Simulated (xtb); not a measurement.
F$_{3}$MoO (SMILES [O]=[Mo+]([F])([F])[F]), charge +1, singlet, geometry from GFN2-xTB (such geometries of metal compounds can be far from the true shape) (the multiplicity is a formal guess); GFN2-xTB (xtb).

A correct input:

xtb was given this input:
```
$ xtb mol.xyz --gfn 2 --chrg 1 --uhf 0 --json

# file mol.xyz
5

Mo     0.01006139     0.00517343    -0.01163612
O      1.01424878     0.52151308    -1.17299113
F      0.93727045    -0.85236730     1.14277906
F     -1.15666306    -1.01318589    -0.73927993
F     -0.72911503     1.37784332     0.69346157
```

It converges to -19.92837 Eh.

Edit:
```diff
 5
-
```

Problem. Predict the outcome of the edited job.

Solution. The XYZ file lacks its comment line. The program stops before any SCF cycle: `-1- Error: Atom number missmatch in xyz file`.

Edit:
```diff
-$ xtb mol.xyz --gfn 2 --chrg 1 --uhf 0 --json
+$ xtb mol.xyz --gfn 2 --chrg 2 --uhf 0 --json
```

Problem. Predict the outcome of the edited job.

Solution. The charge was typed as 2. The run ends without an error, but with the wrong result: -18.99507 Eh against -19.92837 Eh for the correct input (585.7 kcal/mol). Signs: gap 5.48 eV in place of 4.37 eV; gradient norm 0.056 Eh/bohr in place of 0.000 Eh/bohr.

Edit:
```diff
-$ xtb mol.xyz --gfn 2 --chrg 1 --uhf 0 --json
+$ xtb mol.xyz --gfn 2 --chrg 1 --uhf 1 --json
```

Problem. What happens when this is run?

Solution. --uhf was given the multiplicity, not the number of unpaired electrons. The program accepts it and gives the same energy as the correct input, -19.92837 Eh, so here the slip does no harm.

Edit:
```diff
 # file mol.xyz
-5
+6
```

Problem. What happens when this is run?

Solution. The first line of the XYZ file counts one atom too many. The program stops before any SCF cycle: `-1- Error: Atom number missmatch in xyz file`.
